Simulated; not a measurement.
An input meant for Cd9S8Cl2 (charge 0, singlet).

```yaml
crystal:
  periodic: [false, false, false]
  atoms:
    - {symbol: S, position_ang: [-2.074830, -2.599614, 3.362345]}
    - {symbol: S, position_ang: [1.277949, -2.989567, 0.409956]}
    - {symbol: S, position_ang: [-2.239681, 2.606435, -2.316716]}
    - {symbol: S, position_ang: [1.607802, 0.033642, -3.025928]}
    - {symbol: S, position_ang: [-1.112469, 0.170946, 0.500239]}
    - {symbol: S, position_ang: [2.074805, -0.443708, 3.351756]}
    - {symbol: S, position_ang: [1.659790, 3.305703, 0.219950]}
    - {symbol: S, position_ang: [4.372752, 0.609638, 0.410461]}
    - {symbol: Cd, position_ang: [-3.117890, -1.336535, 1.688321]}
    - {symbol: Cd, position_ang: [-3.022015, 0.414324, -1.262727]}
    - {symbol: Cd, position_ang: [0.347180, -1.349942, -1.174697]}
    - {symbol: Cd, position_ang: [0.069700, -1.752135, 2.509889]}
    - {symbol: Cd, position_ang: [3.065998, -1.403567, 1.074418]}
    - {symbol: Cd, position_ang: [-0.538993, 1.114842, -3.269044]}
    - {symbol: Cd, position_ang: [-0.589864, 2.549960, -0.333593]}
    - {symbol: Cd, position_ang: [2.728794, 1.391292, -1.251095]}
    - {symbol: Cd, position_ang: [2.271431, 1.520839, 1.902233]}
    - {symbol: Cl, position_ang: [-4.905041, -0.540707, 0.103643]}
    - {symbol: Cl, position_ang: [-1.875396, -1.301835, -2.899402]}
basis:
  gaussian: {orbitals: def2-mTZVP, fitting: {mean_field: def2-universal-jkfit}}
hamiltonian: {xc: {name: wB97M-V}, dispersion: rvv10}
scf: {omitted_lower_state_checks: [starts]}
output: {forces: true}
```

```sh
$ dft run in.yaml --threads 2 --pin off --events-out ev --progress --plain --max-ram 22528MiB --backend cuda --devices 0, --max-vram 18GiB
```

It prints (some lines left out):

```
Error: invalid value for `hamiltonian.dispersion`: this functional's text states its nonlocal part
```

Something in this input is off. What?

The functional holds a nonlocal dispersion part already, so the dispersion key must go. The program refused the input.

Time and hardware: the calculation behind this (19 atoms in its input) lasted 0.05 s of wall time on one NVIDIA H100 GPU, with 2 threads of AMD EPYC 7R13. The host and GPU were shared, so the time is rough. The program was a development build.
